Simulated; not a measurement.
Es21+, 78 electrons, occupied as [Xe] 4f14 5d10.

All-electron calculation, non-relativistic Kohn-Sham, LDA (Slater exchange, Perdew-Wang correlation), spin-unpolarised, spherical densities, point nucleus; relativity is left out, which matters for an element this heavy. Program: a radial shooting solver on a logarithmic mesh with Libxc functionals.

Energy parts (eV):
total: -827137.10
kinetic: 826948.87
electron-nucleus: -1925395.27
Hartree: 283853.94
exchange-correlation: -12544.65

Orbitals (lengths in bohr, moments of r in powers of bohr; <r^-3> diverges for s and p1/2; r(max) is where P^2 peaks):
| orbital | occ. | eigenvalue (eV) | <r> | r(max) | <1/r> | <r^-3> |
|---|---|---|---|---|---|---|
| 1s | 2 | -117395.3 | 0.01527 | 0.01014 | 98.40 | - |
| 2s | 2 | -21058.56 | 0.06374 | 0.05477 | 23.41 | - |
| 2p | 6 | -20444.08 | 0.05369 | 0.04233 | 23.46 | 35370 |
| 3s | 2 | -5785.280 | 0.1577 | 0.1474 | 9.281 | - |
| 3p | 6 | -5479.193 | 0.1493 | 0.1378 | 9.253 | 8142 |
| 3d | 10 | -4905.390 | 0.1289 | 0.1070 | 9.213 | 1494 |
| 4s | 2 | -1851.847 | 0.3316 | 0.3179 | 4.276 | - |
| 4p | 6 | -1706.672 | 0.3295 | 0.3138 | 4.207 | 2194 |
| 4d | 10 | -1434.614 | 0.3226 | 0.3000 | 4.072 | 374.6 |
| 4f | 14 | -1055.480 | 0.3033 | 0.2498 | 3.870 | 101.1 |
| 5s | 2 | -741.8707 | 0.6482 | 0.6307 | 2.114 | - |
| 5p | 6 | -680.5058 | 0.6646 | 0.6432 | 2.042 | 621.9 |
| 5d | 10 | -569.6874 | 0.7015 | 0.6701 | 1.894 | 96.89 |

The highest occupied level is 5d at -569.69 eV. The electron density at the nucleus is 7.011e+05 e/bohr^3. The density falls to 0.001 e/bohr^3 at r = 1.70 bohr. Summed over all electrons, <r^2> = 13.52 bohr^2, which gives a Langevin (diamagnetic) susceptibility term of -10.7 x 10^-6 cm^3/mol. For comparison, the ionisation energy in NIST's Atomic Spectra Database is 576 eV (theoretical). In exact Kohn-Sham theory the highest level is minus the ionisation energy, but local and semilocal functionals leave it too shallow, through self-interaction and a potential that decays too fast; potentials with the right tail come closer.

Run time: the run behind this took 0.11 s of wall time on one thread (processor not recorded).
